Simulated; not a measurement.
Reactions of CH$_{7}$NOSi, SMILES `CN[SiH2]O`.

Calculated with an electronic-structure code (gas phase, PBE0-D4/def2-TZVP geometries, no zero-point term in ΔE). CBS: MP2 limit from def2 TZ/QZ plus the TZ coupled-cluster correction, frozen cores. DFT in def2-TZVPP. B3LYP here is the variant with VWN-RPA as its local correlation; programs differ in this. def2 core potentials past Kr. For Sn outer-core shells are correlated without core-valence functions, which leaves a few kJ/mol of doubt a bond. Each species was taken in one conformer, which may not be the lowest.

```json
{"reaction": "`CN[SiH2]O` + `O=CO[SiH3]` → `O=CO[SiH2][SiH2]O` + CH₃NH₂", "B3LYP-D4 (eV)": "0.62"}
{"reaction": "`CN[SiH2]O` + `[SiH3][NH][SnH3]` → `O[SiH2]N[SiH3]` + `C[NH][SnH3]`", "B3LYP-D4 (eV)": "0.07"}
{"reaction": "`CN[SiH2]O` + `[AlH2][O][SiH2]S` → `O[SiH2]O[SiH2]S` + `C[NH][AlH2]`", "B3LYP-D4 (eV)": "-0.01"}
{"reaction": "`CN[SiH2]O` + `O[SiH]1C=C1` → `O[SiH2]O[SiH]1C=C1` + CH₃NH₂", "B3LYP-D4 (eV)": "-0.60"}
```

**Question.** Give the CCSD(T)/CBS values in the same order. (Best estimate.)

**Answer.** Computed: 0.67, 0.07, 0.01, -0.59 eV.

Largest T1 diagnostic: 0.016, for `O=CO[SiH3]`.

Wall-clock times of runs on species here: PBE0-D4/def2-TZVP vibrational analysis (9 runs), 25 s to 5.7 min each. They ran on 2 to 4 threads of Arm Neoverse V1 or Arm Neoverse V2 (where recorded). Some shared hosts; development build.
